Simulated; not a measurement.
Sr IV, configuration [Ar] 3d10 4s2 4p5. Calculated with a radial shooting solver on a logarithmic mesh with Libxc functionals: non-relativistic Kohn-Sham, TPSS, spin-unpolarised, spherical densities, point nucleus; meta-GGA in the generalised Kohn-Sham scheme; relativity is left out, which matters for an element this heavy.

Normalised radial functions P(r) = r R(r), r in bohr:

```
   r/bohr * 2p (the largest magnitude, 2.5, reaches the edge; | marks zero)
 0.001499 *
 0.001717 *
 0.001952 *
 0.002218 *
 0.002541 *
 0.002888 *
 0.003283 *
 0.003731 *
 0.004274 |*
 0.004858 |*
 0.005521 |*
 0.006326 |*
  0.00719 |*
 0.008171 | *
 0.009362 | *
  0.01064 |  *
  0.01209 |   *
  0.01374 |    *
  0.01575 |     *
   0.0179 |      *
  0.02034 |        *
   0.0233 |          *
  0.02649 |             *
   0.0301 |                *
  0.03449 |                   *
   0.0392 |                       *
  0.04455 |                           *
  0.05063 |                                *
  0.05801 |                                     *
  0.06593 |                                         *
  0.07494 |                                              *
  0.08585 |                                                  *
  0.09758 |                                                    *
   0.1109 |                                                      *
   0.1271 |                                                      *
   0.1444 |                                                    *
   0.1641 |                                                *
   0.1865 |                                           *
   0.2137 |                                    *
   0.2429 |                             *
   0.2761 |                      *
   0.3163 |               *
   0.3595 |          *
   0.4086 |      *
   0.4681 |   *
    0.532 | *
   0.6046 |*
   0.6872 *
   0.7873 *
   0.8948 *
    1.017 *
    1.165 *
    1.324 *
    1.505 *
    1.724 *
     1.96 *
    2.228 *
    2.532 *
      2.9 *
    3.297 *
    3.747 *
    4.293 *
    4.879 *
```

2p: eigenvalue -1930.9 eV, 0 radial nodes, <r> = 0.152 bohr, 90 % of the charge inside 0.248 bohr.

Time and hardware: the calculation behind this took 0.07 s (wall time) on one thread (processor not recorded).
